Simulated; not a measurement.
Consider the formal exchange of groups at a B–F bond: `FB1OC[SiH2]1` + `NC(S)C=O` → `B1OC[SiH2]1` + `NC(F)(S)C=O`.

Isolated molecules relaxed with PBE0-D4/def2-TZVP; ΔE leaves out vibrations. CBS: MP2 limit from def2 TZ/QZ plus the TZ coupled-cluster correction, frozen cores. DFT in def2-TZVPP. B3LYP here is the variant with VWN-RPA as its local correlation; programs differ in this. Each species was taken in one conformer, which may not be the lowest.

Task: Is it downhill or uphill in electronic energy at CCSD(T)/CBS, and by how much? (An estimate is asked.)

Result: the program gave: Uphill: ΔE = +202.9 kJ/mol.

Task: What do these levels give: PBE-D4, r2SCAN-D4, PBE0-D4, B3LYP-D4, PBE, B3LYP, MP2/def2-TZVPP, SCS-MP2/def2-TZVPP, CCSD(T)/def2-TZVPP, MP2/def2-QZVPP, HF/CBS(def2), CCSD/CBS(def2)? (Best estimate.)

Result: the program gave: PBE-D4 189.5, r2SCAN-D4 195.0, PBE0-D4 197.3, B3LYP-D4 196.9, PBE 190.4, B3LYP 198.4, MP2/def2-TZVPP 208.2, SCS-MP2/def2-TZVPP 204.8, CCSD(T)/def2-TZVPP 202.1, MP2/def2-QZVPP 209.1, HF/CBS(def2) 211.0, CCSD/CBS(def2) 205.7 kJ/mol.

Largest T1 diagnostic among the species: 0.016.

From PBE to PBE0 (25 % exact exchange), in def2-TZVPP and without D4, ΔE moves by +7.6 kJ/mol.

Wall times of runs on species here (9 to 10 atoms): PBE-D4/def2-TZVPP single point (4 runs), 1.8 to 3.1 s each on 2 to 4 threads; PBE0-D4/def2-TZVP vibrational analysis (2 runs), 2.1 to 2.5 min each on 2 threads. They ran on various AMD EPYC and Arm Neoverse processors. The hosts were shared with other jobs. The program was a development build.
